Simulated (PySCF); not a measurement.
A small calculation by hand: refractive index and permittivity of the vapour

Al2(mu-F)2(H)4 (Al2F2H4), SMILES [F][AlH2].[AlH2][F] (of the two monomers; the molecule is their bridged dimer), neutral, multiplicity 1.

Geometry: r2SCAN-D4/def2-SVP. The isomer is the one that the SMILES or the coordinates give; other isomers of the formula were not compared.

HF/def2-TZVP in PySCF gives a mean static polarisability of 45.3 bohr³ and a dipole moment of 0.00 D. Take an ideal gas at 298.15 K and 1 bar, whether or not the substance is that volatile.

Problem. Work out n − 1 in the optical limit and the static ε − 1.

Solution. 
Polarisability volume α' = 45.3 × 0.148185 = 6.71 Å³. Number density N = p/kT = 2.43e-5 Å⁻³.
Dilute limit of Lorentz–Lorenz: n − 1 = 2π N α' = 0.0010.
Orientation term of Debye: μ²/(3kT) = 8.098 Å³ × μ²(D²) = 0.00 Å³.
ε − 1 = 4π N (α' + μ²/3kT) = 0.0020. With no permanent dipole, ε equals n² in this model. Vibrational polarisation and dispersion are left out.
